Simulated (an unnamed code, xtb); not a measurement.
Relative energy of two isomers of C3H5BN2O2

We compare a, `OB(O)c1c[nH]cn1`, a singlet, with b, `OB(O)c1ncc[nH]1`, a singlet. Both are isolated molecules in the gas phase, relaxed with r2SCAN-D4/def2-SVP; the shapes shown needn't be the lowest conformers.

a (Å):

```xyz
13

C    -0.4441    0.3394   -0.6674
C    -1.6601    0.3533   -1.3375
C    -0.3642    1.9894   -2.0523
B    -0.0106   -0.6643    0.4359
N    -1.5959    1.4046   -2.2130
N     0.3462    1.3784   -1.1389
O    -0.9267   -1.6308    0.7818
O     1.2279   -0.5473    0.9987
H    -0.6300   -2.2398    1.4675
H     1.4273   -1.2038    1.6757
H    -2.5369   -0.2868   -1.2580
H    -2.3233    1.6941   -2.8574
H    -0.0576    2.8581   -2.6381
```

b (Å):

```yaml
atoms:
  - { symbol: C, position_ang: [-0.2667, -1.8637, -1.6019] }
  - { symbol: C, position_ang: [1.4014, -1.6699, -2.9598] }
  - { symbol: C, position_ang: [1.2330, -3.0291, -2.7507] }
  - { symbol: B, position_ang: [-1.4460, -1.4604, -0.6708] }
  - { symbol: N, position_ang: [0.4755, -0.9652, -2.2498] }
  - { symbol: N, position_ang: [0.1740, -3.1285, -1.8899] }
  - { symbol: O, position_ang: [-1.7242, -0.1386, -0.5173] }
  - { symbol: O, position_ang: [-2.1695, -2.4253, -0.0343] }
  - { symbol: H, position_ang: [-1.0950, 0.3733, -1.0532] }
  - { symbol: H, position_ang: [-2.8698, -2.0421, 0.5108] }
  - { symbol: H, position_ang: [2.1465, -1.1807, -3.5881] }
  - { symbol: H, position_ang: [1.7616, -3.9012, -3.1309] }
  - { symbol: H, position_ang: [-0.2281, -3.9832, -1.5192] }
```

Task: Which of the two would you expect CCSD(T)/def2-SVP + ΔMP2/def2-TZVPP electronic energies to favour?

Result: Structure b; the calculation gives E(b) − E(a) = −37.8 kJ/mol.

The same difference at several levels:

```csv
level,geometry,E(b) − E(a) (kJ/mol),departure from the last row (kJ/mol),"job, with rough time for the two"
GFN2-xTB,GFN2-xTB,−36.1,+1.6,optimisation
HF/STO-3G,GFN2-xTB,−43.7,−5.9,"single point, 0.39 s"
r2SCAN-D4/def2-SVP//GFN2-xTB,GFN2-xTB,−46.5,−8.8,"single point, 3.7 s"
r2SCAN-D4/def2-SVP,r2SCAN-D4/def2-SVP,−47.0,−9.3,"optimisation, 34 s"
HF/def2-SVP,r2SCAN-D4/def2-SVP,−38.8,−1.1,part of the CCSD(T) run
MP2/def2-SVP,r2SCAN-D4/def2-SVP,−47.7,−10.0,part of the CCSD(T) run
CCSD(T)/def2-SVP,r2SCAN-D4/def2-SVP,−44.3,−6.5,single point
CCSD(T)/def2-SVP + ΔMP2/def2-TZVPP,r2SCAN-D4/def2-SVP,−37.8,,"single point, 74 s"
```

As drawn, both hold the same kinds of bond in the same numbers.

None of the levels shown reverses the order. The largest departure from CCSD(T)/def2-SVP + ΔMP2/def2-TZVPP is that of MP2/def2-SVP, 10.0 kJ/mol. The last row adds to CCSD(T) the change of the MP2 difference between the two basis sets, here +6.5 kJ/mol.

With thermal terms from frequencies at re-optimised GFN2-xTB minima (ideal gas, soft modes damped towards free rotors, one conformer each, 298.15 K, 1 atm): the zero-point term adds +2.4 kJ/mol; ΔH is −35.8 and ΔG −35.2 kJ/mol.

The correlated steps freeze 8 core orbitals. Programs: unnamed code, xtb 6.7.1; the last row on 4 threads of Arm Neoverse V2 on a shared host.
